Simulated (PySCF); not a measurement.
# `O=[P@@H]1C=CC=C1O`, C$_{4}$H$_{5}$O$_{2}$P

Geometry:
```tsv
atom	x (Å)	y (Å)	z (Å)
O1	1.243	1.155	1.956
P2	0.483	0.877	0.679
C3	-1.285	0.565	0.521
C4	-1.431	-0.540	-0.243
C5	-0.220	-1.277	-0.633
C6	0.908	-0.693	-0.181
O7	2.168	-1.126	-0.300
H8	0.700	1.835	-0.371
H9	-2.088	1.212	0.870
H10	-2.412	-0.900	-0.568
H11	-0.257	-2.215	-1.188
H12	2.713	-0.619	0.323
```

The calculation used UKS PBE0/cc-pVDZ four-point reorganisation energy, gas phase (PySCF). Geometry: PBE0/cc-pVDZ.

(1) What is the inner reorganisation energy for hole transfer, with the ionisation energy?

(2) What is the inner reorganisation energy for electron transfer, with the electron affinity?

## Answers

(1) λ = 0.359 (surface of the oxidised species) + 0.363 (surface of the starting species) = 0.722 eV. The ionisation energy is 8.58 eV vertical and 8.22 eV adiabatic without zero-point energy; at the relaxed geometry of the oxidised species the two energies differ by 7.86 eV. Largest bond changes: C5–C6 1.348 → 1.403 Å, C4–C5 1.470 → 1.416 Å, C6–O7 1.338 → 1.285 Å, C6–P2 1.840 → 1.877 Å, C3–C4 1.351 → 1.387 Å. ⟨S²⟩ of the relaxed oxidised species 0.773.

(2) λ = 0.396 (surface of the reduced species) + 0.401 (surface of the starting species) = 0.797 eV. The electron affinity is -0.20 eV vertical and 0.19 eV adiabatic without zero-point energy; at the relaxed geometry of the reduced species the two energies differ by 0.59 eV. Largest bond changes: C3–C4 1.351 → 1.408 Å, C6–P2 1.840 → 1.793 Å, C6–O7 1.338 → 1.385 Å, C4–C5 1.470 → 1.426 Å, C5–C6 1.348 → 1.387 Å. ⟨S²⟩ of the relaxed reduced species 0.759.

The highest occupied orbital of the reduced species is unbound in this basis, so its energies are rough.

The PySCF run behind this (12 atoms in its input) took 3.8 s of wall time on one thread of Arm Neoverse V1, with a peak memory of 0.64 GiB. The host was shared with other jobs.
